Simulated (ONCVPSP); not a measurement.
## PBE ONCV dataset for Ir (Z = 77), scalar-relativistic all-electron reference.

```json
{
 "Element": "Ir (Z = 77)",
 "Generator": "ONCVPSP 4.0.1",
 "Type": "optimised norm-conserving Vanderbilt (ONCV)",
 "Functional": "PBE",
 "Relativity": "scalar-relativistic",
 "Frozen core": "[Xe] 4f14",
 "Valence charge": "9",
 "Reference configuration": "5d7 6s2",
 "Partial waves": "6s: rc 1.95 bohr, ncon 3, nbas 8, qcut 3.9 1/bohr, 2 projectors, debl 3 Ha; p scattering state at 0.18 Ha: rc 1.95 bohr, ncon 4, nbas 8, qcut 3.4 1/bohr, local; 5d: rc 2.20 bohr, ncon 3, nbas 8, qcut 6 1/bohr, 1 projector",
 "Local potential": "the p channel",
 "Core correction": "Teter function, fcfact 3.5, rcfact 1.6"
}
```

Question: Does this generation succeed?

Answer: No. ONCVPSP 4.0.1 stopped with "ERROR pspot: first pseudo wave function has node, program will stop": the optimised pseudo-wave of the first projector has a node, so the radial equation cannot be inverted for a potential. It happened in the s channel.

The ONCVPSP run behind this lasted 0.32 s of wall time on one thread (processor not recorded). Command: `oncvpsp.x < Ir.dat > Ir.out`.
